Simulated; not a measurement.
Calculated with an electronic-structure code (gas phase, PBE0-D4/def2-TZVP geometries, no zero-point term in ΔE). CCSD(T)/CBS adds triple-zeta CCSD(T) − MP2 to the extrapolated MP2 energy (def2 sets, frozen cores). This one scheme is used for every species. Functionals use def2-TZVPP. B3LYP here is the variant with VWN-RPA as its local correlation; programs differ in this. HSE06 is defined as in plane-wave codes. Each species was taken in one conformer, which may not be the lowest.

`C=CC[SiH](F)F` + H₂O → `C=CCO` + `F[SiH2]F`  (formal hydrolysis of a C–Si bond)

`C=CC[SiH](F)F`:

Z-matrix (Å, degrees):
```
C
C 1 1.493
Si 1 1.856 2 110.7
H 1 1.095 2 111.1 3 -119.8
H 1 1.096 2 111.5 3 120.3
C 2 1.327 1 125.1 3 103.3
H 2 1.088 1 115.9 3 -74.3
F 3 1.590 1 109.4 2 58.6
F 3 1.590 1 109.9 2 175.6
H 3 1.476 1 114.0 2 -62.7
H 6 1.083 2 121.3 1 -178.0
H 6 1.086 2 121.7 1 2.4
```

H₂O:

Cartesian coordinates in Å:
```
O 0.009 0.342 0.186
H 0.439 -0.475 0.447
H -0.447 0.133 -0.632
```

`C=CCO`:

Z-matrix (Å, degrees):
```
C
C 1 1.492
O 1 1.415 2 112.1
H 1 1.099 2 109.9 3 -124.6
H 1 1.094 2 110.3 3 117.1
C 2 1.326 1 124.1 3 122.6
H 2 1.088 1 115.7 3 -56.1
H 3 0.961 1 107.6 2 -55.7
H 6 1.086 2 121.2 1 0.9
H 6 1.084 2 121.9 1 -179.7
```

`F[SiH2]F`:

Cartesian coordinates in Å:
```
F -0.943 -1.156 -0.437
Si 0.013 0.042 -0.031
F 0.524 -0.217 1.447
H 1.177 0.039 -0.936
H -0.771 1.291 -0.043
```

```
             level  ΔE (kcal/mol)  difference from CCSD(T)/CBS
       LDA (SPW92)           22.8                         -1.1
            PBE-D4           23.0                         -0.9
         r2SCAN-D4           23.3                         -0.6
          B3LYP-D4           22.2                         -1.7
          BHLYP-D4           22.2                         -1.7
              BLYP           19.2                         -4.7
             HSE06           22.3                         -1.6
             BHLYP           20.2                         -3.7
RPA@PBE/def2-TZVPP           20.5                         -3.4
       HF/def2-SVP           16.3                         -7.6
     CCSD/def2-SVP           18.4                         -5.5
     HF/def2-TZVPP           18.1                         -5.8
SCS-MP2/def2-TZVPP           22.0                         -1.9
     HF/def2-QZVPP           18.1                         -5.8
    MP2/def2-QZVPP           25.0                          1.1
    CCSD/CBS(def2)           23.5                         -0.4
       CCSD(T)/CBS           23.9                            0
```

Largest T1 diagnostic among the species: 0.012.

Leaving LDA and LC-ωPBE aside and taking each functional with its dispersion term where it has one, the values, not all of them listed here, spread over 2.3 kcal/mol, from B2PLYP to r2SCAN0-D4. LDA lies +1.2 kcal/mol from PBE without D4. The D4 term adds +2.1 kcal/mol with B3LYP and +1.2 kcal/mol with PBE0; it sums over pairs of atoms, weighted by their polarisabilities, and B3LYP, whose exchange is more repulsive, gets the larger term.

CCSD(T)/CBS has its own doubt, a few kJ/mol and more with outer-core shells, so smaller differences from it don't rank the levels.

Wall times of runs on species here (3 to 12 atoms): PBE0-D4/def2-TZVPP single point (4 runs), 0.2 to 6 s each on 2 to 4 threads; PBE-D4/def2-TZVPP single point (4 runs), 0.25 to 5.5 s each on 2 to 4 threads; B3LYP-D4/def2-TZVPP single point (4 runs), 0.25 to 10 s each on 2 to 4 threads; r2SCAN-D4/def2-TZVPP single point (4 runs), 0.45 to 10 s each on 2 to 4 threads; CCSD(T)/def2-TZVPP single point (4 runs), 0.3 s to 9.8 min each on 2 to 4 threads; MP2/def2-QZVPP single point (2 runs), 18 to 53 s each on 4 threads. They ran on various Arm Neoverse processors (where recorded). Some hosts were shared, and the program was a development build.
